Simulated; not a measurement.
Reactions of dimethylformamide, C$_{3}$H$_{7}$NO.

Isolated molecules relaxed with PBE0-D4/def2-TZVP; ΔE leaves out vibrations. CCSD(T)/CBS is the MP2 limit (def2-TZVPP, def2-QZVPP) plus CCSD(T) − MP2 in def2-TZVPP, frozen cores. This one scheme is used for every species, atoms too. Open shells (•) are unrestricted, without spin–orbit coupling. Spin–orbit coupling would lower the free atoms: a little for C, O. def2 core potentials past Kr. Bonds to Sn are less sure, by a few kJ/mol each and by 10 to 20 or more in all where they break to atoms, as the def2 sets lack core-valence functions. One conformer a species, not always the lowest.

Question: Order these by ΔE at CCSD(T)/CBS, lowest first. (An estimate is asked.)
A. `CN(C)C=O` → `CNC=O` + `[CH2]` (triplet)
B. `CN(C)C=O` + `C[O][SnH2][OH]` → `C[O][SnH]([CH3])[OH]` + `CNC=O`
C. `CN(C)C=O` → 3 C• + 7 H• + N• + O•
D. `CN(C)C=O` + `OC([SiH3])S` → `CSC(O)[SiH3]` + `CNC=O`
E. `CN(C)C=O` + `C#CS` → `C#CSC=O` + dimethylamine
F. `CN(C)C=O` + `N[Si](O)(F)Cl` → `CN[Si](O)(F)Cl` + `CNC=O`
G. `CN(C)C=O` → `CNC(C)=O`

Answer: B (-0.64 eV), G (-0.43 eV), D (-0.20 eV), F (+0.24 eV), E (+0.64 eV), A (+4.33 eV), C (+49.70 eV).

Largest T1 diagnostic: 0.017, for `C#CSC=O`.

Wall-clock times of runs on species here: PBE0-D4/def2-TZVP vibrational analysis (8 runs), 1.9 s to 3.2 min each. They ran on 2 to 4 threads of various AMD EPYC and Arm Neoverse processors (where recorded). Some shared hosts; development build.
